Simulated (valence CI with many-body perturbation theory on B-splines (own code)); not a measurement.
**Rg¹⁰⁴⁺: calculated level list**

Computed by relativistic CI+MBPT: five valence electrons over a frozen Dirac-Fock core [He], radial functions for each j: 11 s, 11 p, 10 d, 8 f, 5 g, 2 h, with the one-electron correlation potential Σ1 (screened to all orders), the two-electron term Σ2, the three-electron term Σ3, Breit, model QED; selected single and double excitations, second order for the rest, scaled by the run's own slope (own B-spline code, finite nucleus).

No measured spectrum was set against this ion. As an estimate, large intervals hold to a few tenths of a per cent, small ones and those within an open d or f shell to about a per cent. Among the levels kept, up to 5000 cm⁻¹ of a level comes from second order outside the variational space, and about a tenth of that is noise between levels of different J, which matters for small intervals. The start configuration was taken from a lighter ion of the sequence.

Levels 46 to 90 of 109, with energies above the lowest level, (2s^2 2p1/2^2 2p3/2) J=3/2. "Leading %" is the weight of the configuration and term that name the level; weights of strongly mixed levels are sums over their largest components and can fall short. In the jj column 3d3/2^4 stands for four electrons in 3d with j = 3/2.

```
No.  Configuration  Term    J  E (eV)  Leading %                      Leading jj   Second component
 46       2s²2p²3p   ⁴S°  3/2   32733         36  2s^2 2p1/2 2p3/2 3p3/2 (100 %)  18 % 2s²2p²3p ²D°
 47       2s²2p²3p   ²D°  5/2   32736         68  2s^2 2p1/2 2p3/2 3p3/2 (100 %)  14 % 2s²2p²3p ²F°
 48          2s2p⁴    ⁴P  1/2   32747         43              2s 2p3/2^4 (100 %)      34 % 2s2p⁴ ²S
 49       2s²2p²3p   ²P°  1/2   32785         87  2s^2 2p1/2 2p3/2 3p3/2 (100 %)   9 % 2s²2p²3p ⁴D°
 50       2s²2p²5s    ⁴P  1/2   32838         45         2s^2 2p1/2^2 5s (100 %)   33 % 2s²2p²5s ²S
 51       2s²2p²3d    ⁴F  5/2   32844         47  2s^2 2p1/2 2p3/2 3d3/2 (100 %)   43 % 2s²2p²3d ²F
 52       2s²2p²3d    ⁴F  3/2   32850         43  2s^2 2p1/2 2p3/2 3d3/2 (100 %)   26 % 2s²2p²3d ²P
 53       2s²2p²3d    ²G  7/2   32857         59  2s^2 2p1/2 2p3/2 3d3/2 (100 %)   25 % 2s²2p²3d ²F
 54       2s²2p²3d    ⁴D  1/2   32866         73  2s^2 2p1/2 2p3/2 3d3/2 (100 %)   17 % 2s²2p²3d ²P
 55       2s²2p²5p   ²P°  1/2   32873         48      2s^2 2p1/2^2 5p1/2 (100 %)  37 % 2s²2p²5p ⁴D°
 56       2s²2p²3d    ²D  5/2   32877         39  2s^2 2p1/2 2p3/2 3d3/2 (100 %)   25 % 2s²2p²3d ²F
 57       2s²2p²3d    ²D  3/2   32883         48  2s^2 2p1/2 2p3/2 3d3/2 (100 %)   20 % 2s²2p²3d ²P
 58       2s²2p²3d    ²P  1/2   32903         40  2s^2 2p1/2 2p3/2 3d3/2 (100 %)   27 % 2s²2p²3d ²S
 59        2s2p³3p    ⁴D  7/2   33231         51  2s 2p1/2^2 2p3/2 3p3/2 (100 %)    23 % 2s2p³3p ⁶P
 60        2s2p³3p    ²P  3/2   33255         33  2s 2p1/2^2 2p3/2 3p3/2 (100 %)    27 % 2s2p³3p ⁴P
 61        2s2p³3p    ⁴P  5/2   33286         39  2s 2p1/2^2 2p3/2 3p3/2 (100 %)    20 % 2s2p³3p ²D
 62        2s2p³3p    ²P  1/2   33299         42  2s 2p1/2^2 2p3/2 3p3/2 (100 %)    21 % 2s2p³3p ⁴P
 63        2s2p³3d   ⁴D°  5/2   33403         29  2s 2p1/2^2 2p3/2 3d3/2 (100 %)   15 % 2s2p³3d ⁶D°
 64        2s2p³3d   ²F°  7/2   33411         30  2s 2p1/2^2 2p3/2 3d3/2 (100 %)   21 % 2s2p³3d ⁴F°
 65        2s2p³3p    ²D  5/2   33411         35   2s 2p1/2^2 2p3/2 3p3/2 (98 %)    22 % 2s2p³3p ⁴P
 66        2s2p³3d   ⁴D°  3/2   33416         30  2s 2p1/2^2 2p3/2 3d3/2 (100 %)   19 % 2s2p³3d ⁴P°
 67            2p⁵   ²P°  1/2   33418        100           2p1/2 2p3/2^4 (100 %)                   
 68        2s2p³3d   ⁴P°  1/2   33432         46  2s 2p1/2^2 2p3/2 3d3/2 (100 %)   22 % 2s2p³3d ⁶D°
 69        2s2p³3p    ²P  3/2   33443         38   2s 2p1/2^2 2p3/2 3p3/2 (93 %)    11 % 2s2p³3p ⁴D
 70        2s2p³3p    ⁴P  1/2   33451         34   2s 2p1/2^2 2p3/2 3p3/2 (97 %)    27 % 2s2p³3p ²P
 71       2s²2p²3d    ⁴D  7/2   33461         48  2s^2 2p1/2 2p3/2 3d5/2 (100 %)   36 % 2s²2p²3d ⁴F
 72       2s²2p²3d    ²G  9/2   33469         66  2s^2 2p1/2 2p3/2 3d5/2 (100 %)   34 % 2s²2p²3d ⁴F
 73       2s²2p²3d    ²F  5/2   33486         42  2s^2 2p1/2 2p3/2 3d5/2 (100 %)   24 % 2s²2p²3d ²D
 74       2s²2p²3d    ²P  3/2   33488         44   2s^2 2p1/2 2p3/2 3d5/2 (93 %)   21 % 2s²2p²3d ⁴P
 75       2s²2p²3d    ⁴P  5/2   33507         42   2s^2 2p1/2 2p3/2 3d5/2 (98 %)   38 % 2s²2p²3d ²D
 76       2s²2p²3d    ²F  7/2   33510         72  2s^2 2p1/2 2p3/2 3d5/2 (100 %)   16 % 2s²2p²3d ⁴F
 77       2s²2p²5p   ²P°  3/2   33517         36      2s^2 2p1/2^2 5p3/2 (100 %)  19 % 2s²2p²5p ⁴D°
 78       2s²2p²3d    ²D  3/2   33532         48   2s^2 2p1/2 2p3/2 3d5/2 (81 %)   20 % 2s²2p²3d ²P
 79       2s²2p²3d    ²P  1/2   33541         53   2s^2 2p1/2 2p3/2 3d5/2 (97 %)   38 % 2s²2p²3d ²S
 80       2s²2p²5d    ²D  3/2   33545         27       2s^2 2p1/2^2 5d3/2 (81 %)   25 % 2s²2p²5d ⁴F
 81        2s2p³3d   ²F°  5/2   33571         37   2s 2p1/2^2 2p3/2 3d3/2 (97 %)   20 % 2s2p³3d ⁴G°
 82        2s2p³3d   ²D°  3/2   33571         41  2s 2p1/2^2 2p3/2 3d3/2 (100 %)   17 % 2s2p³3d ⁴D°
 83        2s2p³3d   ²P°  1/2   33593         43  2s 2p1/2^2 2p3/2 3d3/2 (100 %)   43 % 2s2p³3d ⁴D°
 84       2s²2p²5d    ²D  5/2   33684         38      2s^2 2p1/2^2 5d5/2 (100 %)   17 % 2s²2p²5d ⁴D
 85       2s²2p²5f   ²F°  5/2   33698         42       2s^2 2p1/2^2 5f5/2 (97 %)  28 % 2s²2p²5f ⁴G°
 86       2s²2p²5f   ²F°  7/2   33756         39      2s^2 2p1/2^2 5f7/2 (100 %)  17 % 2s²2p²5f ²G°
 87       2s²2p²5g    ²G  7/2   33758         42      2s^2 2p1/2^2 5g7/2 (100 %)   27 % 2s²2p²5g ⁴H
 88       2s²2p²5g    ²G  9/2   33794         39      2s^2 2p1/2^2 5g9/2 (100 %)   17 % 2s²2p²5g ⁴F
 89        2s2p³3d   ⁴F°  9/2   34006         52  2s 2p1/2^2 2p3/2 3d5/2 (100 %)   23 % 2s2p³3d ⁶D°
 90        2s2p³3d   ²D°  5/2   34047         29  2s 2p1/2^2 2p3/2 3d5/2 (100 %)   16 % 2s2p³3d ⁴P°
```

Cost: the run behind this took 84 s (wall time) on one thread of Arm Neoverse V1. The host was shared with other jobs.
